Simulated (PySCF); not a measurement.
These 4 structures share the formula C5H9B. Theory: PBE0-D3(BJ)/def2-SVP geometry optimisation, gas phase (PySCF). One conformer each; no zero-point energy, no entropy. No frequencies were run at this level. Point groups hold within 0.08 Å.

Task: Order them by energy at this level, lowest first, and give relative energies in kcal/mol.
A. `[CH3:1][C:2]#[C:3][BH:4][CH2:5][CH3:6]` with C3–B4–C5–C6 174°
B. `[CH2:1]=[CH:2][BH:3][C:4](=[CH2:5])[CH3:6]` with C1–C2–B3–C4 180°, C2–B3–C4–C5 180°
C. `[BH2:1][CH2:2][C:3](=[CH2:4])[CH:5]=[CH2:6]` with H–B1–C2–C3 -31° and 154°, B1–C2–C3–C4 114°, C2–C3–C5–C6 1°
D. `[BH2:1][C@@H:2]1[CH2:3][C:4]12[CH2:5][CH2:6]2` with H–B1–C2–C3 -148° and 32°

Result: B (0.0), A (4.2), C (11.8), D (19.5).

As drawn, the lowest has a C=C bond outside aromatic rings, which the highest lacks; the highest has a three-membered ring and a quaternary carbon, which the lowest lacks.

```
         SMILES      E (Eh)  E rel (kcal/mol)  dipole (D)  point group      A, B, C (MHz)
     C=CBC(=C)C  -220.31863               0.0        0.62           Cs   7874, 1871, 1526
        CC#CBCC  -220.31189               4.2        1.82            –  21403, 1110, 1077
     BCC(=C)C=C  -220.29976              11.8        0.60           C1   3913, 3811, 2141
B[C@@H]1CC12CC2  -220.28751              19.5        1.31           C1   6591, 2937, 2572
```

Time and hardware: 4 timed runs behind this (PBE0-D3(BJ)/def2-SVP geometry optimisation; inputs of 15 atoms) took 26 to 48 s of wall time each, on one thread (processor not recorded).
